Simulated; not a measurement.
Consider the redistribution: `O[SiH2]C[AsH2]` + `O[SiH]([SiH3])S` → `O[SiH2][SiH]([SiH3])S` + `OC[AsH2]`.

Computed with an electronic-structure code on PBE0-D4/def2-TZVP structures; ΔE is electronic, products minus reactants. CCSD(T)/CBS is the MP2 limit (def2-TZVPP, def2-QZVPP) plus CCSD(T) − MP2 in def2-TZVPP, frozen cores. Functionals use def2-TZVPP. For As outer-core shells are correlated without core-valence functions, which leaves a few kJ/mol of doubt a bond. Scalar relativity is left out up to krypton. Each species was taken in one conformer, which may not be the lowest.

`O[SiH2]C[AsH2]`:

```xyz
11

O     0.642    2.331    0.091
Si   -0.201    0.919    0.238
C     0.673   -0.564   -0.469
As   -0.445   -2.197   -0.369
H     1.388    2.470    0.675
H    -1.464    1.141   -0.506
H    -0.490    0.633    1.673
H     0.928   -0.418   -1.522
H     1.601   -0.789    0.063
H    -1.708   -1.555   -0.937
H    -0.926   -1.971    1.063
```

`O[SiH]([SiH3])S`:

```xyz
10

O    -0.036   -1.927    0.055
Si   -0.506   -0.351    0.159
Si    1.455    0.911    0.287
S    -1.611    0.302   -1.564
H    -0.696   -2.570   -0.212
H    -1.418   -0.138    1.316
H     1.104    2.314    0.634
H     2.143    0.894   -1.031
H     2.372    0.367    1.324
H    -2.809    0.198   -0.967
```

`O[SiH2][SiH]([SiH3])S`:

```xyz
13

O    -0.243    0.848    2.601
Si   -0.984    0.683    1.129
Si    0.406   -0.772   -0.059
Si    0.095   -0.587   -2.368
S     2.418   -0.152    0.369
H    -0.609    1.482    3.221
H    -2.370    0.149    1.275
H    -1.085    1.998    0.433
H     0.164   -2.183    0.361
H     1.124   -1.372   -3.100
H    -1.252   -1.107   -2.730
H     0.189    0.839   -2.776
H     2.146    0.174    1.645
```

`OC[AsH2]`:

Z-matrix (Å, degrees):
```
C
As 1 2.000
O 1 1.404 2 111.5
H 1 1.091 2 107.0 3 -116.6
H 1 1.094 2 110.4 3 125.7
H 2 1.528 1 93.9 3 -74.3
H 2 1.526 1 94.7 3 -166.1
H 3 0.961 1 108.7 2 70.1
```

```tsv
level	ΔE (kJ/mol)
PBE-D4	177.3
MP2/CBS(def2)	221.3
```

(1) What does CCSD(T)/CBS give? (Best estimate.)

Largest T1 diagnostic among the species: 0.013.

## Answers

(1) The program gave: +207.1 kJ/mol. The listed levels differ from it by -29.8, 14.2 kJ/mol.

From PBE to PBE0 (25 % exact exchange), in def2-TZVPP and without D4, ΔE moves by +9.5 kJ/mol.

CCSD(T)/CBS has its own doubt, a few kJ/mol and more with outer-core shells, so smaller differences from it don't rank the levels.

Wall-clock times of runs on species here (8 to 13 atoms): PBE-D4/def2-TZVPP single point (4 runs), 2.4 to 4.1 s each on 2 to 4 threads; PBE0-D4/def2-TZVPP single point (4 runs), 2.8 to 6 s each on 2 to 4 threads; MP2/def2-QZVPP single point (4 runs), 21 to 41 s each on 2 to 4 threads; PBE0-D4/def2-TZVP relaxation (4 runs), 34 to 68 s each on 2 to 4 threads; PBE0-D4/def2-TZVP vibrational analysis (2 runs), 98 s to 2.3 min each on 2 threads; CCSD(T)/def2-TZVPP single point (4 runs), 73 s to 16 min each on 2 to 4 threads. They ran on various AMD EPYC and Arm Neoverse processors. The hosts were shared, and the program was a development build.
